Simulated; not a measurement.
All-electron atom: Er I in [Kr] 4d10 4f12 5s2 5p5 6s2 5d1 (not the ground configuration).

All-electron calculation, scalar-relativistic Kohn-Sham, LDA (Slater exchange, Perdew-Zunger correlation), spin-polarised, spherical densities, finite nucleus; open shells are filled with parallel spins first (spin-orbit coupling, left out, can overturn this in heavy ions); Fermi nuclear charge, rms radius 5.2516 fm. Program: a radial shooting solver on a logarithmic mesh with Libxc functionals.

Energy parts (eV):
total: -355812.71
kinetic: 385586.48
electron-nucleus: -873196.62
Hartree: 139124.29
exchange-correlation: -7326.85

Orbitals (lengths in bohr, moments of r in powers of bohr; r(90%) holds 90 % of the orbital's charge):
| orbital | occ. | eigenvalue (eV) | <r> | r(90%) |
|---|---|---|---|---|
| 1s up | 1 | -57314.11 | 0.02039 | 0.0370 |
| 1s down | 1 | -57314.04 | 0.02039 | 0.0370 |
| 2s up | 1 | -9632.779 | 0.08653 | 0.134 |
| 2s down | 1 | -9632.673 | 0.08652 | 0.134 |
| 2p up | 3 | -8525.348 | 0.07674 | 0.125 |
| 2p down | 3 | -8525.238 | 0.07674 | 0.125 |
| 3s up | 1 | -2160.389 | 0.2256 | 0.331 |
| 3s down | 1 | -2159.482 | 0.2256 | 0.331 |
| 3p up | 3 | -1823.377 | 0.2247 | 0.336 |
| 3p down | 3 | -1822.468 | 0.2246 | 0.336 |
| 3d up | 5 | -1400.129 | 0.2039 | 0.317 |
| 3d down | 5 | -1399.401 | 0.2038 | 0.317 |
| 4s up | 1 | -428.7531 | 0.5085 | 0.731 |
| 4s down | 1 | -426.9342 | 0.5086 | 0.731 |
| 4p up | 3 | -317.8452 | 0.5395 | 0.785 |
| 4p down | 3 | -316.0460 | 0.5395 | 0.785 |
| 4d up | 5 | -169.1482 | 0.5843 | 0.879 |
| 4d down | 5 | -167.3544 | 0.5843 | 0.879 |
| 4f up | 7 | -7.2212 | 0.8099 | 1.41 |
| 4f down | 5 | -5.4152 | 0.8173 | 1.43 |
| 5s up | 1 | -55.7502 | 1.244 | 1.80 |
| 5s down | 1 | -54.0053 | 1.246 | 1.80 |
| 5p up | 3 | -29.8576 | 1.474 | 2.17 |
| 5p down | 2 | -28.2359 | 1.482 | 2.19 |
| 5d up | 1 | -2.5675 | 2.778 | 4.60 |
| 5d down | 0 | -1.6825 | 3.081 | 5.23 |
| 6s up | 1 | -4.7521 | 3.711 | 5.50 |
| 6s down | 1 | -4.2697 | 3.841 | 5.71 |

The highest occupied level is 5d up at -2.568 eV. The density falls to 0.001 e/bohr^3 at r = 5.12 bohr.

The calculation behind this needed 0.28 s (wall time) on one thread (processor not recorded).
